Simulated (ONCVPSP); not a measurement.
**Cutoff test, Pa (Z = 91), ONCV**

ONCVPSP 4.0.1 input, shortened (lines: element, Z, core and valence counts, functional; n l f; lmax; l rc ep ncon nbas qcut; lloc lpopt rc5 dvloc0; l nproj debl; icmod fcfact rcfact), LDA (Perdew-Wang 92), scalar-relativistic:

```
  Pa 91.00   13    5  -001012      upf
    1    0    2.00
    2    0    2.00
    2    1    6.00
    3    0    2.00
    3    1    6.00
    3    2   10.00
    4    0    2.00
    4    1    6.00
    4    2   10.00
    4    3   14.00
    5    0    2.00
    5    1    6.00
    5    2   10.00
    5    3    2.00
    6    0    2.00
    6    1    6.00
    6    2    2.00
    7    0    1.00
    3
    0    2.60    0.00    3    8    5.20
    1    3.20    0.00    4    7    4.90
    2    4.00    0.00    4    9    4.20
    3    1.85    0.00    4    8    9.00
    4    5    1.60    0.00
    0    2    3.60
    1    3    3.40
    2    2    0.90
    3    1    3.40
    3    4.25    1.15
```

For each optimised wave give the share of its norm inside rc, the residual kinetic energy above qcut (Ha) and the cutoffs (Ha) for errors of 10, 1, 0.1 and 0.01 mHa per electron.

| wave | norm inside rc | residual KE | 10 mHa | 1 mHa | 0.1 mHa | 0.01 mHa |
| --- | --- | --- | --- | --- | --- | --- |
| 6s | 0.975 | 1.7e-07 | 5.6 | 8.2 | 10.0 | 11.2 |
| 7s | 0.103 | 2.3e-07 | 3.8 | 7.7 | 9.8 | 11.3 |
| 6p | 0.966 | 1.6e-08 | 3.6 | 4.8 | 5.8 | 6.7 |
| p projector 2 | 0.141 | 1.0e-05 | 4.7 | 6.8 | 10.2 | 12.3 |
| p projector 3 | 0.120 | 4.2e-04 | 10.3 | 11.7 | 25.3 | 30.7 |
| 6d | 0.707 | 3.4e-09 | 3.1 | 4.4 | 5.5 | 6.4 |
| d projector 2 | 0.314 | 4.8e-08 | 3.7 | 5.0 | 6.0 | 6.8 |
| 5f | 0.702 | 5.1e-06 | 27.1 | 32.2 | 36.3 | 39.6 |

The occupied waves need 32 Ha and 36 Ha for 1 and 0.1 mHa. 3 of 4 tests not solved or not reliable.

The ONCVPSP run behind this needed 9.4 s of wall time on one thread (processor not recorded).
